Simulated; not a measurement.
CH$_{6}$O$_{2}$SSi (`CO[SiH](O)S`). The species carries charge 0 and has multiplicity 1. All single points use the PBE0-D4/def2-TZVP geometry. It is one conformer, not always the lowest.

```xyz
11

C    -0.303    1.002   -1.395
O    -0.124   -0.256   -0.781
Si   -0.241   -0.514    0.830
O     0.040   -2.109    1.037
S     1.142    0.620    1.976
H    -1.316    1.385   -1.232
H     0.415    1.734   -1.012
H    -0.145    0.881   -2.468
H    -1.570   -0.086    1.328
H    -0.111   -2.661    0.267
H     2.215    0.005    1.449
```

**Question.** What is the dipole moment at r2SCAN/def2-TZVPP? (An estimate is asked.)

**Answer.** Computed: 2.13 D, with components (-0.25, 0.06, -2.12) D in this frame, pointing from negative to positive charge.

**Question.** And with PBE, B3LYP, ωB97M-V? (Best estimate.)

**Answer.** The program gave: PBE 2.05 D, B3LYP 2.11 D, ωB97M-V 2.13 D.

**Question.** Give the Mulliken charges with r2SCAN, B3LYP, ωB97M-V in def2-TZVPP. (Estimate.)

**Answer.** The calculation gave: 
```json
{"atom": "C1", "r2SCAN": "0.00", "B3LYP": "-0.12", "ωB97M-V": "-0.18"}
{"atom": "O2", "r2SCAN": "-0.38", "B3LYP": "-0.38", "ωB97M-V": "-0.37"}
{"atom": "Si3", "r2SCAN": "0.68", "B3LYP": "0.66", "ωB97M-V": "0.58"}
{"atom": "O4", "r2SCAN": "-0.41", "B3LYP": "-0.39", "ωB97M-V": "-0.38"}
{"atom": "S5", "r2SCAN": "-0.29", "B3LYP": "-0.28", "ωB97M-V": "-0.26"}
{"atom": "H6", "r2SCAN": "0.06", "B3LYP": "0.10", "ωB97M-V": "0.12"}
{"atom": "H7", "r2SCAN": "0.06", "B3LYP": "0.10", "ωB97M-V": "0.12"}
{"atom": "H8", "r2SCAN": "0.06", "B3LYP": "0.11", "ωB97M-V": "0.12"}
{"atom": "H9", "r2SCAN": "-0.11", "B3LYP": "-0.11", "ωB97M-V": "-0.06"}
{"atom": "H10", "r2SCAN": "0.21", "B3LYP": "0.19", "ωB97M-V": "0.18"}
{"atom": "H11", "r2SCAN": "0.11", "B3LYP": "0.11", "ωB97M-V": "0.12"}
```

B3LYP here is the variant with VWN-RPA as its local correlation; programs differ in this.

Wall-clock times of runs on this molecule (11 atoms): PBE0-D4/def2-TZVPP single point, 3.6 s; wB97M-V/def2-TZVPP single point, 14 s; PBE0-D4/def2-TZVP relaxation, 2.1 min. They ran on 4 threads of Arm Neoverse V1. The hosts were shared, and the program was a development build.
